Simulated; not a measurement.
Task: Numerical settings for the radon ion Rn+, [Hg] 6p5. Method: Dirac Kohn-Sham, PBE, spin-unpolarised, spherical densities, point nucleus; open shells fill j = l - 1/2 first; computed with a radial shooting solver on a logarithmic mesh with Libxc functionals. The defaults (mesh step 0.008 in ln r, mesh end at 40 bohr or more with all orbitals vanishing there, Anderson mixing 0.5 over 9 steps, residual threshold near 1e-9 with the energy settled to 1e-9 hartree or 1e-11 of itself, here a cap of 60 iterations) give E = -23620.952 hartree and 6p3/2 at -14.745 eV in 14 iterations. Run on one thread of a shared host, so times are rough (Intel(R) Xeon(R) 6975P-C): 0.15 s of CPU time, 0.15 s wall, 14 iterations on 2648 mesh points. One setting is changed at a time: mesh step in ln r 0.03; mesh step in ln r 0.003; mesh step in ln r 0.05; mesh end (bohr) 400; mesh end (bohr) 1; residual threshold 1e-13; residual threshold 1e-05; mixing 1.5; linear mixing, mixing 0.05; linear mixing, mixing 0.8; mixing history 20; iteration cap 2. Which runs fail to converge, and which converge to a wrong energy?

Result: Not converged within the cap: linear mixing, mixing 0.05; iteration cap 2. Settled on a wrong energy, with an occupied level pushed above zero by the early mesh end: mesh end (bohr) 1 (+423 hartree). Apart from these: no run marked as converged misses the energy by more than 1 mhartree.
